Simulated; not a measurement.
The gradient vanishes at this geometry of [RhH4]− (point group C3v).

```xyz
5

Rh    -0.0159    -0.0250     0.3381
H     -0.2281    -0.1565     2.0677
H      1.0068     0.0832    -0.7654
H     -0.3250     0.8195    -0.8729
H     -0.2832    -0.7014    -0.9834
```
Charge -1, spin multiplicity 1.

**Question.** Is this stationary point a minimum or a saddle point for MP2/def2-TZVPD with def2 ECPs, restricted, no frozen orbitals? Give the evidence from the Hessian.

**Answer.** Minimum. Harmonic wavenumbers (cm⁻¹): 396, 396, 803, 803, 887, 1566, 2389, 2448, 2448. No other multiplicity that converged ends lower. Spin–orbit coupling is left out, which matters for heavy atoms.
